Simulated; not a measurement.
Species: nickel atom, Ni, net charge 0, triplet state.

Wanted: ionisation energy (to the doublet state of charge +1; each state is the SCF solution reached for its spin, which need not be the ground configuration or have the same 3d/4s occupation in every row, so differences between levels or basis sets can include a change of configuration; for the doublet the Hartree-Fock reference is unstable and T1 is 0.013), in eV. Conventions: valence correlation only, UHF/UKS for unpaired electrons, spin-orbit terms neglected. The frozen core is the preceding noble-gas configuration, with the filled d and f shells of earlier blocks. Non-relativistic. 

```tsv
level	program	ionisation energy (eV)
RI-HF/def2-TZVPPD	unnamed code	7.40
RI-HF/def2-QZVPPD	unnamed code	7.39
SVWN5/def2-TZVPD	unnamed code	8.26
PBE/def2-TZVPD	unnamed code	8.04
r2SCAN/def2-TZVPD	unnamed code	7.94
B3LYP/def2-TZVPD	unnamed code	___
PBE0/def2-TZVPD	unnamed code	7.64
BHLYP/def2-TZVPD	unnamed code	7.61
CAM-B3LYP/def2-TZVPD	unnamed code	7.76
wB97M-V/def2-TZVPD	unnamed code	7.36
wB97X-V/def2-TZVPD	unnamed code	7.34
B2PLYP/def2-TZVPD	unnamed code	7.15
RI-MP2/def2-TZVPPD	unnamed code	8.52
RI-MP2/def2-QZVPPD	unnamed code	___
CCSD/def2-SVPD	unnamed code	7.56
CCSD/def2-TZVPPD	unnamed code	___
CCSD/def2-QZVPPD	unnamed code	___
CCSD(T)/def2-SVPD	unnamed code	7.56
CCSD(T)/def2-TZVPPD	unnamed code	___
CCSD(T)/def2-QZVPPD	unnamed code	7.34
```

### Question
Some entries are withheld; supply them.

### Answer

- B3LYP/def2-TZVPD, ionisation energy (eV): 7.89
- RI-MP2/def2-QZVPPD, ionisation energy (eV): 8.62
- CCSD/def2-TZVPPD, ionisation energy (eV): 7.23
- CCSD/def2-QZVPPD, ionisation energy (eV): 7.19
- CCSD(T)/def2-TZVPPD, ionisation energy (eV): 7.21

The program is a code for electronic structure.
